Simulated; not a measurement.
## The HOMO–LUMO gap down a group: Al to In

One atom is swapped for its congeners: C2H6AlO `C[O][Al][CH3]`; C2H6GaO `C[O][Ga][CH3]`; C2H6InO `C[O][In][CH3]`. All are doublets with charge 0.

Shapes, held fixed at every level: PBE0-D4/def2-TZVP. Flexible molecules stand in one conformer, not always the lowest. Programs: an electronic-structure code. Values in eV.

| level | C2H6AlO | C2H6InO |
| --- | --- | --- |
| SPW92/def2-TZVPP | 1.21 | 0.66 |
| r2SCAN-D4/def2-TZVPP | 2.31 | 1.49 |
| B3LYP-D4/def2-TZVPP | 2.78 | 2.16 |
| BHLYP-D4/def2-TZVPP | 4.89 | 4.34 |
| PBE0-D4/def2-TZVPP | 3.42 | 2.73 |
| wB97X-V/def2-TZVPP | 7.12 | 6.57 |

Question: Estimate the column for C2H6GaO from its neighbours.

Answer: The mean of the neighbours at wB97X-V/def2-TZVPP is 6.85 eV, against 7.02 from the run: the member lies nearer Al. All rows: SPW92/def2-TZVPP 0.85; r2SCAN-D4/def2-TZVPP 1.82; B3LYP-D4/def2-TZVPP 2.44; BHLYP-D4/def2-TZVPP 4.74; PBE0-D4/def2-TZVPP 3.10; wB97X-V/def2-TZVPP 7.02 eV. At wB97X-V/def2-TZVPP the HOMO–LUMO gap falls at every step, from 7.12 to 6.57 eV. Every level shows the same order. Open shells run unrestricted unless RO is named. For atoms past krypton def2 sets carry core potentials with scalar relativity. Relativity is left out for Ga unless named. Orbital gaps aren't excitation energies, and the LUMO depends on the basis.

Run times: 18 timed runs behind this (inputs of 10 atoms) took 1.4 to 12 s of wall time each (median 4 s), on 4 threads of Intel Xeon Platinum 8488C (where recorded). Of these: PBE0-D4/def2-TZVPP single point (3 runs), 3.3 to 4.4 s each; wB97X-V/def2-TZVPP single point (3 runs), 8 to 12 s each. The times give a sense of scale, and aren't a controlled comparison. Some hosts were shared, so the times are rough. The program was a development build.
